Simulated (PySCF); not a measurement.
PySCF 2.14 output of an unrestricted MN15 calculation on a single atom or ion in ANO-RCC-VTZP (9s8p6d4f2g1h, 120 functions), with scalar relativity by spin-free X2C-1e:

```
SCF conv_tol = 1e-09
number electrons alpha = 50  beta = 43
    H. S. Yu, X. He, S. L. Li, and D. G. Truhlar.,  Chem. Sci. 7, 5032-5051 (2016)
    H. S. Yu, X. He, S. L. Li, and D. G. Truhlar.,  Chem. Sci. 7, 5032-5051 (2016)
cycle= 1 E= -30418.0711683733  delta_E= -0.0594  |g|= 0.197  |ddm|= 0.177
cycle= 2 E= -30418.0723305932  delta_E= -0.00116  |g|= 0.124  |ddm|= 0.0487
cycle= 3 E= -30418.0737804911  delta_E= -0.00145  |g|= 0.0302  |ddm|= 0.0342
cycle= 4 E= -30418.0739435068  delta_E= -0.000163  |g|= 0.00211  |ddm|= 0.015
cycle= 5 E= -30418.0739853178  delta_E= -4.18e-05  |g|= 0.00167  |ddm|= 0.0186
cycle= 6 E= -30418.0740420108  delta_E= -5.67e-05  |g|= 0.00138  |ddm|= 0.0297
cycle= 7 E= -30418.0741472229  delta_E= -0.000105  |g|= 0.000906  |ddm|= 0.109
cycle= 8 E= -30418.0741470688  delta_E= 1.54e-07  |g|= 0.000533  |ddm|= 0.00189
cycle= 9 E= -30418.0741487799  delta_E= -1.71e-06  |g|= 0.000113  |ddm|= 0.013
cycle= 10 E= -30418.0741488098  delta_E= -2.99e-08  |g|= 9.23e-06  |ddm|= 0.00185
cycle= 11 E= -30418.0741488099  delta_E= -8.73e-11  |g|= 3.63e-06  |ddm|= 8.36e-05
converged SCF energy = -30418.0741488099  <S^2> = 15.750973  2S+1 = 8.0002432
```

The run itself started from symmetry-adapted Hartree-Fock orbitals and held the occupation by maximum overlap, on a logarithmic radial grid, so the iterations belong to that start.

Question: Which element, charge and spin multiplicity is this?

Answer: Am²⁺ (americium, charge +2), multiplicity 8; the state was [Rn] 5f6 7s1, high-spin 8F determinant (an excited configuration).

Spin-orbit coupling, absent here, splits the open shell strongly.
